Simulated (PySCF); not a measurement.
PySCF job for C6H10, SMILES CC=C=CCC, PBE/def2-TZVP. Geometry: PBE0-D3(BJ)/def2-SVP. The structure was generated by enumeration; whether it is a known compound was not checked. One conformer was computed; it need not be the lowest.

```python
import numpy as np
from pyscf import gto, scf, dft, lo
from pyscf.data import radii
from pyscf.prop.polarizability import rks as pol

mol = gto.M(
    atom='''
    C     2.53973631   -0.74011555    1.10216276
    C     1.84615074    0.46881735    0.54750873
    C     0.55389257    0.57893588    0.35339387
    C    -0.73713974    0.68373527    0.15095596
    C    -1.45285756    0.29547974   -1.11445146
    C    -2.48146114   -0.80736137   -0.89209535
    H     1.82530392   -1.54309305    1.33004727
    H     3.08601855   -0.49040799    2.02669632
    H     3.28276204   -1.13033630    0.38723658
    H     2.47802456    1.32989595    0.28769803
    H    -1.36069019    1.07011851    0.97054686
    H    -1.95861382    1.18848123   -1.52355623
    H    -0.71371763   -0.01717854   -1.86838449
    H    -2.00011436   -1.72776846   -0.52742599
    H    -3.01593003   -1.04818410   -1.82380950
    H    -3.23297013   -0.50847538   -0.14389579
    ''',
    basis='def2-TZVP',
    charge=0,
    spin=0,
    max_memory=1600,
    verbose=4,
)
mf = dft.RKS(mol, xc='pbe').density_fit(auxbasis='def2-universal-jkfit')
mf.grids.level = 3
mf.conv_tol = 1e-10
mf.max_cycle = 100
mf.kernel()
mf.analyze()

# [left out here: the lines that compute and print the populations, bond orders, multipoles, ESP charges and polarizability]
```

It prints:

```
PySCF version 2.14.0

[INPUT] verbose = 4
[INPUT] num. atoms = 16
[INPUT] num. electrons = 46
[INPUT] charge = 0
[INPUT] spin (= nelec alpha-beta = 2S) = 0
[INPUT] symmetry False subgroup None
[INPUT] Mole.unit = angstrom
[INPUT] Symbol           X                Y                Z      unit          X                Y                Z       unit  Magmom
[INPUT]  1 C      2.539736310000  -0.740115550000   1.102162760000 AA    4.799406054513  -1.398615690032   2.082785761095 Bohr   0.0
[INPUT]  2 C      1.846150740000   0.468817350000   0.547508730000 AA    3.488719283263   0.885936393944   1.034641550508 Bohr   0.0
[INPUT]  3 C      0.553892570000   0.578935880000   0.353393870000 AA    1.046705259731   1.094030256884   0.667817628400 Bohr   0.0
[INPUT]  4 C     -0.737139740000   0.683735270000   0.150955960000 AA   -1.392992224133   1.292072402006   0.285265421271 Bohr   0.0
[INPUT]  5 C     -1.452857560000   0.295479740000  -1.114451460000 AA   -2.745502886404   0.558375783958  -2.106008038522 Bohr   0.0
[INPUT]  6 C     -2.481461140000  -0.807361370000  -0.892095350000 AA   -4.689281943351  -1.525691872854  -1.685815888498 Bohr   0.0
[INPUT]  7 H      1.825303920000  -1.543093050000   1.330047270000 AA    3.449324502895  -2.916023249220   2.513425073025 Bohr   0.0
[INPUT]  8 H      3.086018550000  -0.490407990000   2.026696320000 AA    5.831729874827  -0.926736790398   3.829900982464 Bohr   0.0
[INPUT]  9 H      3.282762040000  -1.130336300000   0.387236580000 AA    6.203521187718  -2.136026035654   0.731771081613 Bohr   0.0
[INPUT] 10 H      2.478024560000   1.329895950000   0.287698030000 AA    4.682787748346   2.513139119668   0.543670483277 Bohr   0.0
[INPUT] 11 H     -1.360690190000   1.070118510000   0.970546860000 AA   -2.571331799482   2.022230904728   1.834067756457 Bohr   0.0
[INPUT] 12 H     -1.958613820000   1.188481230000  -1.523556230000 AA   -3.701243703588   2.245904028886  -2.879104010075 Bohr   0.0
[...]
pop of  0 C 3pz           0.00197
pop of  0 C 4px           0.00026
pop of  0 C 4py           0.00042
pop of  0 C 4pz           0.00014
pop of  0 C 3dxy          0.00108
pop of  0 C 3dyz          0.00077
pop of  0 C 3dz^2         0.00069
pop of  0 C 3dxz          0.00112
pop of  0 C 3dx2-y2       0.00036
pop of  0 C 4dxy          0.00022
pop of  0 C 4dyz          0.00010
pop of  0 C 4dz^2         0.00009
pop of  0 C 4dxz          0.00014
pop of  0 C 4dx2-y2       0.00018
pop of  0 C 4f-3          0.00015
pop of  0 C 4f-2          0.00077
pop of  0 C 4f-1          0.00008
pop of  0 C 4f+0          0.00009
pop of  0 C 4f+1          0.00065
pop of  0 C 4f+2          0.00005
pop of  0 C 4f+3          0.00037
pop of  1 C 1s            1.99985
pop of  1 C 2s            0.97127
pop of  1 C 3s            0.00372
pop of  1 C 4s            0.00069
pop of  1 C 5s            0.00011
pop of  1 C 2px           1.05551
pop of  1 C 2py           1.04913
pop of  1 C 2pz           1.05576
pop of  1 C 3px           0.00456
pop of  1 C 3py           0.00347
pop of  1 C 3pz           0.00386
pop of  1 C 4px           0.00173
pop of  1 C 4py           0.00034
pop of  1 C 4pz           0.00047
pop of  1 C 3dxy          0.00061
pop of  1 C 3dyz          0.00066
pop of  1 C 3dz^2         0.00136
pop of  1 C 3dxz          0.00067
pop of  1 C 3dx2-y2       0.00152
pop of  1 C 4dxy          0.00033
pop of  1 C 4dyz          0.00007
pop of  1 C 4dz^2         0.00006
pop of  1 C 4dxz          0.00017
pop of  1 C 4dx2-y2       0.00018
pop of  1 C 4f-3          0.00022
pop of  1 C 4f-2          0.00025
pop of  1 C 4f-1          0.00028
pop of  1 C 4f+0          0.00036
pop of  1 C 4f+1          0.00034
pop of  1 C 4f+2          0.00016
pop of  1 C 4f+3          0.00075
pop of  2 C 1s            1.99985
pop of  2 C 2s            0.96163
pop of  2 C 3s            0.00527
pop of  2 C 4s            0.00064
pop of  2 C 5s            0.00018
pop of  2 C 2px           1.07352
pop of  2 C 2py           0.97317
pop of  2 C 2pz           0.97839
pop of  2 C 3px           0.00470
pop of  2 C 3py           0.00384
pop of  2 C 3pz           0.00373
pop of  2 C 4px           0.00101
pop of  2 C 4py           0.00043
pop of  2 C 4pz           0.00043
pop of  2 C 3dxy          0.00056
pop of  2 C 3dyz          0.00006
pop of  2 C 3dz^2         0.00061
pop of  2 C 3dxz          0.00071
pop of  2 C 3dx2-y2       0.00178
pop of  2 C 4dxy          0.00032
pop of  2 C 4dyz          0.00002
pop of  2 C 4dz^2         0.00005
pop of  2 C 4dxz          0.00030
pop of  2 C 4dx2-y2       0.00007
pop of  2 C 4f-3          0.00051
pop of  2 C 4f-2          0.00005
pop of  2 C 4f-1          0.00003
pop of  2 C 4f+0          0.00029
pop of  2 C 4f+1          0.00090
pop of  2 C 4f+2          0.00050
pop of  2 C 4f+3          0.00163
pop of  3 C 1s            1.99985
pop of  3 C 2s            0.97683
pop of  3 C 3s            0.00359
pop of  3 C 4s            0.00070
pop of  3 C 5s            0.00011
pop of  3 C 2px           1.05572
pop of  3 C 2py           1.05947
pop of  3 C 2pz           1.04449
pop of  3 C 3px           0.00424
pop of  3 C 3py           0.00382
pop of  3 C 3pz           0.00344
pop of  3 C 4px           0.00179
pop of  3 C 4py           0.00050
pop of  3 C 4pz           0.00038
pop of  3 C 3dxy          0.00070
pop of  3 C 3dyz          0.00073
pop of  3 C 3dz^2         0.00087
pop of  3 C 3dxz          0.00062
pop of  3 C 3dx2-y2       0.00188
pop of  3 C 4dxy          0.00017
pop of  3 C 4dyz          0.00009
pop of  3 C 4dz^2         0.00014
pop of  3 C 4dxz          0.00033
pop of  3 C 4dx2-y2       0.00012
pop of  3 C 4f-3          0.00023
pop of  3 C 4f-2          0.00027
pop of  3 C 4f-1          0.00023
pop of  3 C 4f+0          0.00014
pop of  3 C 4f+1          0.00057
pop of  3 C 4f+2          0.00041
pop of  3 C 4f+3          0.00048
pop of  4 C 1s            1.99985
pop of  4 C 2s            1.00335
pop of  4 C 3s            0.00230
pop of  4 C 4s            0.00066
pop of  4 C 5s            0.00003
pop of  4 C 2px           1.06167
pop of  4 C 2py           1.06423
pop of  4 C 2pz           1.04040
pop of  4 C 3px           0.00271
pop of  4 C 3py           0.00225
pop of  4 C 3pz           0.00244
pop of  4 C 4px           0.00031
pop of  4 C 4py           0.00026
pop of  4 C 4pz           0.00052
pop of  4 C 3dxy          0.00110
pop of  4 C 3dyz          0.00061
pop of  4 C 3dz^2         0.00078
pop of  4 C 3dxz          0.00101
pop of  4 C 3dx2-y2       0.00039
pop of  4 C 4dxy          0.00014
pop of  4 C 4dyz          0.00020
pop of  4 C 4dz^2         0.00016
pop of  4 C 4dxz          0.00028
pop of  4 C 4dx2-y2       0.00019
pop of  4 C 4f-3          0.00010
pop of  4 C 4f-2          0.00061
pop of  4 C 4f-1          0.00005
pop of  4 C 4f+0          0.00015
pop of  4 C 4f+1          0.00055
pop of  4 C 4f+2          0.00006
pop of  4 C 4f+3          0.00038
pop of  5 C 1s            1.99985
pop of  5 C 2s            1.03602
pop of  5 C 3s            0.00217
pop of  5 C 4s            0.00094
pop of  5 C 5s            0.00004
pop of  5 C 2px           1.08263
pop of  5 C 2py           1.07694
pop of  5 C 2pz           1.12818
pop of  5 C 3px           0.00208
pop of  5 C 3py           0.00200
pop of  5 C 3pz           0.00196
pop of  5 C 4px           0.00034
pop of  5 C 4py           0.00035
pop of  5 C 4pz           0.00024
pop of  5 C 3dxy          0.00096
pop of  5 C 3dyz          0.00040
pop of  5 C 3dz^2         0.00066
pop of  5 C 3dxz          0.00099
pop of  5 C 3dx2-y2       0.00028
pop of  5 C 4dxy          0.00011
pop of  5 C 4dyz          0.00013
pop of  5 C 4dz^2         0.00006
pop of  5 C 4dxz          0.00028
pop of  5 C 4dx2-y2       0.00018
pop of  5 C 4f-3          0.00011
pop of  5 C 4f-2          0.00055
pop of  5 C 4f-1          0.00002
pop of  5 C 4f+0          0.00014
pop of  5 C 4f+1          0.00070
pop of  5 C 4f+2          0.00005
pop of  5 C 4f+3          0.00041
pop of  6 H 1s            0.86793
pop of  6 H 2s            0.00415
pop of  6 H 3s            0.00248
pop of  6 H 2px           0.00025
pop of  6 H 2py           0.00034
pop of  6 H 2pz           0.00007
pop of  7 H 1s            0.86854
pop of  7 H 2s            0.00382
pop of  7 H 3s            0.00243
pop of  7 H 2px           0.00018
pop of  7 H 2py           0.00012
pop of  7 H 2pz           0.00044
pop of  8 H 1s            0.86872
pop of  8 H 2s            0.00380
pop of  8 H 3s            0.00242
pop of  8 H 2px           0.00029
pop of  8 H 2py           0.00016
pop of  8 H 2pz           0.00030
pop of  9 H 1s            0.86149
pop of  9 H 2s            0.00490
pop of  9 H 3s            0.00272
pop of  9 H 2px           0.00027
pop of  9 H 2py           0.00052
pop of  9 H 2pz           0.00031
pop of  10 H 1s           0.86521
pop of  10 H 2s           0.00467
pop of  10 H 3s           0.00273
pop of  10 H 2px          0.00026
pop of  10 H 2py          0.00034
pop of  10 H 2pz          0.00050
pop of  11 H 1s           0.87805
pop of  11 H 2s           0.00379
pop of  11 H 3s           0.00242
pop of  11 H 2px          0.00018
pop of  11 H 2py          0.00046
pop of  11 H 2pz          0.00018
pop of  12 H 1s           0.87673
pop of  12 H 2s           0.00405
pop of  12 H 3s           0.00247
pop of  12 H 2px          0.00030
pop of  12 H 2py          0.00010
pop of  12 H 2pz          0.00032
pop of  13 H 1s           0.87817
pop of  13 H 2s           0.00381
pop of  13 H 3s           0.00238
pop of  13 H 2px          0.00015
pop of  13 H 2py          0.00041
pop of  13 H 2pz          0.00011
pop of  14 H 1s           0.87823
pop of  14 H 2s           0.00363
pop of  14 H 3s           0.00230
pop of  14 H 2px          0.00019
pop of  14 H 2py          0.00009
pop of  14 H 2pz          0.00041
pop of  15 H 1s           0.88250
pop of  15 H 2s           0.00351
pop of  15 H 3s           0.00230
pop of  15 H 2px          0.00032
pop of  15 H 2py          0.00008
pop of  15 H 2pz          0.00029
 [note: PySCF takes these on meta-Lowdin orbitals]
 ** Mulliken atomic charges  **
charge of    0C =     -0.33772
charge of    1C =     -0.15844
charge of    2C =     -0.01517
charge of    3C =     -0.16290
charge of    4C =     -0.18773
charge of    5C =     -0.33976
charge of    6H =      0.12478
charge of    7H =      0.12448
charge of    8H =      0.12432
charge of    9H =      0.12979
charge of   10H =      0.12630
charge of   11H =      0.11492
charge of   12H =      0.11604
charge of   13H =      0.11496
charge of   14H =      0.11515
charge of   15H =      0.11100
Dipole moment(X, Y, Z, Debye):  0.01205, -0.23538, -0.13222
Mulliken charges [-0.298  -0.1864  0.0086 -0.188  -0.1021 -0.3536  0.1202  0.12    0.1195
  0.1131  0.1086  0.0959  0.101   0.115   0.1171  0.1092] spin [0. 0. 0. 0. 0. 0. 0. 0. 0. 0. 0. 0. 0. 0. 0. 0.]
lowdin charges [-0.2959 -0.2077 -0.0694 -0.1794 -0.2802 -0.3164  0.1298  0.1294  0.1292
  0.1528  0.1539  0.1434  0.1438  0.1231  0.122   0.1216] spin [0. 0. 0. 0. 0. 0. 0. 0. 0. 0. 0. 0. 0. 0. 0. 0.]
meta_lowdin charges [-0.3377 -0.1584 -0.0152 -0.1629 -0.1877 -0.3398  0.1248  0.1245  0.1243
  0.1298  0.1263  0.1149  0.116   0.115   0.1152  0.111 ] spin [0. 0. 0. 0. 0. 0. 0. 0. 0. 0. 0. 0. 0. 0. 0. 0.]
IAO charges [-0.4259 -0.1915 -0.0063 -0.1938 -0.2524 -0.4245  0.1546  0.1532  0.1531
  0.1593  0.1554  0.1442  0.1463  0.1443  0.1442  0.1397] spin [0. 0. 0. 0. 0. 0. 0. 0. 0. 0. 0. 0. 0. 0. 0. 0.]
bond order C1-C2: Mayer 0.983, Wiberg (Lowdin) 1.301
bond order C1-C3: Mayer 0.010, Wiberg (Lowdin) 0.238
bond order C2-C3: Mayer 1.939, Wiberg (Lowdin) 2.030
bond order C2-C4: Mayer 0.058, Wiberg (Lowdin) 0.320
bond order C3-C4: Mayer 1.972, Wiberg (Lowdin) 2.024
bond order C3-C5: Mayer 0.025, Wiberg (Lowdin) 0.233
bond order C4-C5: Mayer 0.968, Wiberg (Lowdin) 1.218
bond order C4-C6: Mayer -0.003, Wiberg (Lowdin) 0.159
bond order C5-C6: Mayer 0.994, Wiberg (Lowdin) 1.291
bond order C1-H7: Mayer 0.968, Wiberg (Lowdin) 0.898
bond order C1-H8: Mayer 0.950, Wiberg (Lowdin) 0.891
bond order C1-H9: Mayer 0.950, Wiberg (Lowdin) 0.892
bond order C2-H10: Mayer 0.931, Wiberg (Lowdin) 0.805
bond order C3-H10: Mayer -0.001, Wiberg (Lowdin) 0.128
bond order C3-H11: Mayer 0.008, Wiberg (Lowdin) 0.126
bond order C4-H11: Mayer 0.922, Wiberg (Lowdin) 0.801
bond order C5-H12: Mayer 0.940, Wiberg (Lowdin) 0.831
bond order C5-H13: Mayer 0.950, Wiberg (Lowdin) 0.838
bond order C6-H14: Mayer 0.967, Wiberg (Lowdin) 0.905
bond order C6-H15: Mayer 0.959, Wiberg (Lowdin) 0.904
bond order C6-H16: Mayer 0.970, Wiberg (Lowdin) 0.904
dipole / D [ 0.0121 -0.2354 -0.1322] traceless quadrupole (Buckingham) / D A [[ 3.8883 -1.1285  1.3648]
 [-1.1285 -2.3615 -0.1398]
 [ 1.3648 -0.1398 -1.5268]]
ESP charges [-0.3159  0.0529 -0.1875 -0.2619  0.3024 -0.3207  0.1258  0.0922  0.093
  0.0789  0.1516 -0.0288 -0.0109  0.0943  0.062   0.0729]
Isotropic polarizability 81.0163843105
Polarizability anisotropy 50.5896979059
```

Self-consistency was reached. Polarizabilities are in bohr³. The anisotropy PySCF prints is formed from the diagonal elements of the tensor alone, so it depends on the axes; here the off-diagonal elements are not small (xz = 16.47 bohr³), and the true, rotation-invariant anisotropy is larger.

Cost: around 2.0 core-minutes (rough).
